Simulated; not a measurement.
Someone proposes this structure and relaxes it. CH4OSi2, drawn as C1O[Si][SiH2]1.

```xyz
8

O     -1.4211     0.8991     0.1013
Si    -0.0271     1.9025    -0.0504
Si     1.0317     0.0234    -0.0923
C     -0.7964    -0.3735     0.0811
H      1.7945    -0.2525     1.1341
H      1.5679    -0.3233    -1.4168
H     -0.9940    -0.9126     1.0315
H     -1.1556    -0.9632    -0.7885
```
Charge 0, spin multiplicity 1.

Q: What does the optimisation end at, by PBE-D3(BJ)/def2-TZVP, restricted?

A: After 8 energy evaluations the energy has fallen by 0.80 eV and the intended bonds are there. The end point (Cs): minimum.

Final geometry:
```xyz
8

O     -1.3893     0.9229     0.0978
Si    -0.2436     2.1530    -0.0381
Si     1.0757     0.0871    -0.0980
C     -0.7863    -0.4131     0.0813
H      1.9160    -0.3864     1.0549
H      1.7021    -0.4533    -1.3530
H     -1.0587    -0.9305     1.0135
H     -1.2161    -0.9797    -0.7584
```

Bonds are judged by distance (1.2 times the sum of covalent radii, 1.32 for bridging hydrogen, 1.5 where pieces are held stiffly; atoms across a flat four-ring of two O, N, S or halogen bridges, and doubly bridged s-block atoms, are not joined).
